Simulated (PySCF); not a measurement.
Orbital picture of RaBr

HSE06 at R = 2.961 Å; Ra cc-pVTZ-X2C, Br cc-pVTZ-DK; spin-free X2C with a Gaussian nucleus (PySCF 2.14). State: ²Σ⁺ (doublet), unpaired electrons σ ↑. Only the outer orbitals are listed, counted within each symmetry.

```csv
spin,orbital,occ.,ε (eV),on Ra (%),main shells (%)
α,21σ,1,-19.88,16,"83 Br s, 16 Ra p"
α,12π,1,-18.05,100,100 Ra p
α,12π,1,-18.05,100,100 Ra p
α,22σ,1,-17.59,82,"82 Ra p, 16 Br s"
α,23σ,1,-6.99,13,86 Br p
α,13π,1,-6.61,6,94 Br p
α,13π,1,-6.61,6,94 Br p
α,24σ,1,-3.55,99,86 Ra s
α,14π,0,-1.50,100,"60 Ra p, 40 Ra d"
α,14π,0,-1.50,100,"60 Ra p, 40 Ra d"
α,6δ,0,-1.40,100,100 Ra d
β,21σ,1,-19.85,15,"84 Br s, 15 Ra p"
β,12π,1,-17.91,100,100 Ra p
β,12π,1,-17.91,100,100 Ra p
β,22σ,1,-17.52,83,"83 Ra p, 16 Br s"
β,23σ,1,-6.93,13,87 Br p
β,13π,1,-6.61,6,94 Br p
β,13π,1,-6.61,6,94 Br p
β,24σ,0,-2.38,99,90 Ra s
β,6δ,0,-0.76,100,100 Ra d
β,6δ,0,-0.75,100,100 Ra d
```

Question: Which are the highest filled and the lowest empty level, where do they sit, and how wide is the gap?

Answer: Highest filled α 24σ at -3.55 eV (in %: 86 Ra s); lowest empty β 24σ at -2.38 eV (in %: 90 Ra s); the gap at HSE06 is 1.17 eV.

| Item | Value |
| --- | --- |
| bond order (Mayer) | 0.82 |
| ⟨S²⟩ | 0.751 |
| charge on Ra (Mulliken, basis-dependent) | 0.56 |
| charge on Ra (Löwdin, basis-dependent) | 0.13 |
| dipole moment (positive dipole means Ra(−)Br(+)) | -6.20 D |

These are scalar-relativistic numbers at best; spin–orbit coupling would shift them, the dissociation energy most. The state is the lowest determinant that a PBE0 search found; another state may lie lower at other levels.
